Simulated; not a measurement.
Reactions of ClH$_{6}$NO$_{2}$Si$_{2}$, SMILES `O[SiH](O)N[SiH2]Cl`.

Calculated with an electronic-structure code (gas phase, PBE0-D4/def2-TZVP geometries, no zero-point term in ΔE). CCSD(T)/CBS is the MP2 limit (def2-TZVPP, def2-QZVPP) plus CCSD(T) − MP2 in def2-TZVPP, frozen cores. This one scheme is used for every species. DFT in def2-TZVPP. Each species was taken in one conformer, which may not be the lowest.

```tsv
reaction	CCSD(T)/CBS(def2) (kcal/mol)
`O[SiH](O)N[SiH2]Cl` + `BNCC` → `BN(CC)[SiH2]Cl` + `N[SiH](O)O`	5.7
`O[SiH](O)N[SiH2]Cl` + `BN` → `BN[SiH2]Cl` + `N[SiH](O)O`	?
`O[SiH](O)N[SiH2]Cl` + `NC=O` → `NC(=O)[SiH2]Cl` + `N[SiH](O)O`	?
`O[SiH](O)N[SiH2]Cl` + H₂O → `O[SiH2]N[SiH](O)O` + HCl	0.3
`O[SiH](O)N[SiH2]Cl` + `CCO` → `CCO[SiH2]Cl` + `N[SiH](O)O`	-8.3
`O[SiH](O)N[SiH2]Cl` + `S[SiH](Cl)Cl` → `Cl[SiH2]S[SiH](Cl)Cl` + `N[SiH](O)O`	1.9
```

Fill in the missing values. (An estimate is asked.)

The program gave: `O[SiH](O)N[SiH2]Cl` + `BN` → `BN[SiH2]Cl` + `N[SiH](O)O`: +5.3 kcal/mol; `O[SiH](O)N[SiH2]Cl` + `NC=O` → `NC(=O)[SiH2]Cl` + `N[SiH](O)O`: +19.5 kcal/mol.

Largest T1 diagnostic: 0.016, for `NC=O`.

Wall-clock times of runs on species here: PBE0-D4/def2-TZVP vibrational analysis (11 runs), 0.8 s to 5.1 min each. They ran on 2 to 4 threads of various AMD EPYC and Arm Neoverse processors (where recorded), plus one NVIDIA H100 GPU for one of the runs. Some shared hosts and GPUs; development build.
